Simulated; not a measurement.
Basis-set extrapolation for C$_{3}$H$_{7}$B (`C=CBC`) (PBE0-D4/def2-TZVP geometry, frozen core). Multiplicity 1, RHF reference.

|  | def2-TZVPP | def2-QZVPP |
| --- | --- | --- |
| HF | -142.395762 | -142.402439 |
| MP2 correlation | -0.600603 | -0.638469 |
| CCSD(T) correlation | -0.672147 | not run |

Energies in hartree. Use E(X) = E(∞) + A·exp(−7.88·√X) for Hartree–Fock and E(X) = E(∞) + B·X^(−2.97) for correlation, with X = 3 and 4, and add CCSD(T) minus MP2 of the smaller set to the MP2 limit.

Question: What is the CCSD(T) energy at the basis-set limit?

Answer: HF limit: -142.402439 + (-0.006677) × 0.13774 = -142.40336. MP2 limit: -0.638469 + (-0.037866) × 0.74074 = -0.66652. Higher-order term: -0.672147 − (-0.600603) = -0.07154. Total: -143.14142 hartree, 193.0 kJ/mol below CCSD(T)/def2-TZVPP.

Wall times of runs on this molecule (11 atoms): PBE0-D4/def2-TZVPP single point, 2.4 s; PBE0-D4/def2-TZVP vibrational analysis, 1.9 min. They ran on 2 threads (processor not recorded). The program was a development build.
